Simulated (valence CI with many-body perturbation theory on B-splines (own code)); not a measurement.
## Fm79+: E2, M1 decay

Level of theory: configuration interaction combined with many-body perturbation theory (CI+MBPT): three valence electrons over a frozen Dirac-Fock core [Ar], a basis of 9 s, 9 p, 10 d, 8 f, 5 g, 3 h, 1 i functions for each j, with the one-electron correlation potential Σ1, the two-electron term Σ2, the three-electron term Σ3, Breit, model QED; selected CI, second order for the rest (own B-spline code, finite nucleus).

No measured spectrum was set against this ion. As an estimate, large intervals hold to a few tenths of a per cent, small ones and those within an open d or f shell to about a per cent. The list stops below the first excitations out of the core. Only levels of the ground parity were solved; by the run's estimate the other parity begins above the list, which can be wrong where configurations are misplaced.

Lines 1 to 7 of 7 in falling wavelength, among levels below 349.50 eV, chosen from the decays that carry over 1 % of a level's rate. Wavelengths and rates use the calculated energies. Electric multipoles are in the length gauge, E1 and E2 with the static RPA response of the core. Weak lines are less certain than strong ones. Lines between different terms over intervals too small for the method are left out, as are lines whose strength nearly cancels. The highest levels of a list are the least certain. Branching is blank where the lifetime is uncertain.

Levels are named by their leading jj configuration (3d3/2^4 stands for four electrons in 3d with j = 3/2), which in mixed levels can hold well under half, so a name can repeat and another be missing. Letters in brackets count levels of one name in rising energy.

| λ vac (nm) | Upper | Lower | Type | A (s⁻¹) | Branch % |
| --- | --- | --- | --- | --- | --- |
| 105.9 | (3d3/2^2 3d5/2) J=9/2 | (3d3/2^2 3d5/2) J=5/2 [a] | E2 | 1.73e-04 |  |
| 88.02 | (3d3/2^2 3d5/2) J=7/2 | (3d3/2^2 3d5/2) J=5/2 [a] | M1 | 1.31e+04 | 9.8 |
| 4.270 | (3d3/2^2 3d5/2) J=5/2 [a] | (3d3/2^3) J=3/2 | M1 | 2.64e+08 | 100.0 |
| 4.146 | (3d3/2^2 3d5/2) J=3/2 | (3d3/2^3) J=3/2 | M1 | 2.06e+08 | 100.0 |
| 4.073 | (3d3/2^2 3d5/2) J=7/2 | (3d3/2^3) J=3/2 | E2 | 1.20e+05 | 90.2 |
| 4.040 | (3d3/2^2 3d5/2) J=1/2 | (3d3/2^3) J=3/2 | M1 | 7.46e+07 | 99.6 |
| 3.601 | (3d3/2^2 3d5/2) J=5/2 [b] | (3d3/2^3) J=3/2 | M1 | 1.39e+07 | 98.1 |

Run time: the run behind this took 20 s on one thread of Intel Xeon 6975P-C (Granite Rapids). The host was shared with other jobs, which can slow a run.
